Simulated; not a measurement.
Values are calculated unless marked as measured or tabulated.
Ionisation ladder of calcium, from Ca15+ to Ca19+. Each ion is in the ground configuration listed by NIST, and IE = E(next ion) - E(this ion), with E = 0 for the bare nucleus. Code: a radial shooting solver on a logarithmic mesh with Libxc functionals. Model: non-relativistic Kohn-Sham, BLYP, spin-polarised, spherical densities, point nucleus; open shells are filled with parallel spins first.

| species | configuration | E (hartree) | IE, Delta-SCF (eV) | -e(HOMO) (eV) | HOMO | <r> HOMO (bohr) | IE, NIST (eV) | kind | error (eV) |
|---|---|---|---|---|---|---|---|---|---|
| Ca15+ | [He] 2s2 2p1 | -505.16759 | 970.20 | 932.59 | 2p up | 0.284 | 973.7 | semi-emp. | -3.5 |
| Ca16+ | [He] 2s2 | -469.51343 | 1077.0 | 1048.6 | 2s | 0.325 | 1086.8 | semi-emp. | -9.8 |
| Ca17+ | [He] 2s1 | -429.93341 | 1153.0 | 1123.3 | 2s up | 0.320 | 1157.7 | theory | -4.7 |
| Ca18+ | [He] | -387.56204 | 5105.3 | 4984.2 | 1s | 0.0765 | 5128.9 | theory | -23.6 |
| Ca19+ | 1s1 | -199.94570 | 5440.8 | 5315.9 | 1s up | 0.0751 | 5469.9 | theory | -29.1 |

Reference values: NIST Atomic Spectra Database (exp. = measured, semi-emp. = semi-empirical, theory = theoretical value adopted there). The ionisation energy per charge of the ion left behind rises most, in proportion, at Ca18+ ([He]), from 64.055 to 268.70 eV. Relativity is left out here; it binds the outer s electron of Ca19+ more strongly by about 30 eV or 0.54 % (one-electron estimate). Open shells are spherical and high-spin; term and fine-structure splittings are not resolved.

Run times: 5 timed runs behind this took 0.03 to 3.9 s of wall time each (median 0.05 s), on one thread (processor not recorded).
